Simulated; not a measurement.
Correlation energies from several functionals, in hartree. Species: Mg+ [Ne] 3s1; Ac53+ [Kr]. All-electron calculation, non-relativistic Kohn-Sham, exchange-only PBE, spin-polarised, spherical densities, point nucleus. Program: a radial shooting solver on a logarithmic mesh with Libxc functionals. Every spin shell is full or empty, so the densities are truly spherical. Functionals are evaluated on that one density, not self-consistently.

functional,Mg+,Ac53+
PW92,-0.84124,-4.6142
PBE,-0.38128,-2.1335
PBEsol,-0.45082,-2.4597
LYP,-0.42809,-2.0440
PW91,-0.42007,-2.4331
AM05,-0.75781,-4.2973
OP (B88),-0.41740,-2.0323
TPSS,-0.38277,-2.1379
revTPSS,-0.39318,-2.1521
SCAN,-0.37920,-2.1579
B95,-0.44124,-3.1317
Tao-Mo,-0.34348,-2.0656

Of two timed runs behind this, the shorter needed 0.17 s of wall time and the longer 0.22 s, on one thread (processor not recorded).
